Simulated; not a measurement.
`B[SiH2]CCl` + silanol → `B[SiH2][SiH2]O` + `CCl` at 400 K and 1 bar (formal exchange of groups at the Si–C bond).

Gas-phase electronic energies from the program, PBE0-D4/def2-TZVP geometries. CCSD(T)/CBS adds triple-zeta CCSD(T) − MP2 to the extrapolated MP2 energy (def2 sets, frozen cores). This one scheme is used for every species. Each species was taken in one conformer, which may not be the lowest. Close contacts that the SMILES don't draw, and that count in the energies: Cl···B 2.22 Å in `B[SiH2]CCl`.

```
         species  CCSD(T)/CBS energy (Eh)  H − E (kJ/mol)  S (J/(mol·K))
    `B[SiH2]CCl`               -815.27148           203.9          356.2
       `O[SiH3]`               -366.69042           120.0          276.4
`B[SiH2][SiH2]O`               -682.33401           216.0          403.4
           `CCl`               -499.63220           114.2          247.0
```

H − E and S are ideal-gas, rigid-rotor, harmonic terms from PBE0-D4/def2-TZVP, for one conformer and one mirror image of each species. 1 Eh = 2625.50 kJ/mol, R = 8.31446 J/(mol·K).

By hand: ΔE, ΔH, ΔS and ΔG.

ΔE = (-682.33401) + (-499.63220) − (-815.27148) − (-366.69042) = -0.00431 Eh = -11.3 kJ/mol. Δ(H − E) = 216.0 + 114.2 − 203.9 − 120.0 = 6.3, so ΔH = -5.0 kJ/mol. ΔS = 403.4 + 247.0 − 356.2 − 276.4 = 17.8 J/(mol·K). ΔG = -5.0 − 400 × (17.8)/1000 = -12.1 kJ/mol.

By hand: the equilibrium constant, and the temperature at which ΔG would vanish if ΔH and ΔS stayed fixed.

log₁₀ K = −ΔG/(RT ln 10) = 1.6. ΔH and −TΔS have one sign here, so there is no such temperature. One of them is within its doubt of zero, so this could turn.

TΔS isn't small against ΔH here. A doubt of 5 kJ/mol in ΔE shifts log₁₀ K by 0.7 here. Other conformers and mirror images would add mixing entropy, several J/(mol·K) or more a flexible species. Modes under 60 cm⁻¹, often nearly free rotors, make the harmonic entropy too high. These are equilibria of isolated gas molecules and say nothing of rates. Largest T1 diagnostic: 0.014 (customary marks: 0.02 for closed shells, 0.045 for open ones).

Wall times of runs on species here (5 to 11 atoms): PBE0-D4/def2-TZVP relaxation (4 runs), 6 to 49 s each; PBE0-D4/def2-TZVP vibrational analysis (4 runs), 16 s to 3.8 min each. They ran on 2 threads of Arm Neoverse V1 or Arm Neoverse V2 (where recorded). Some hosts were shared, so the times are rough. The program was a development build.
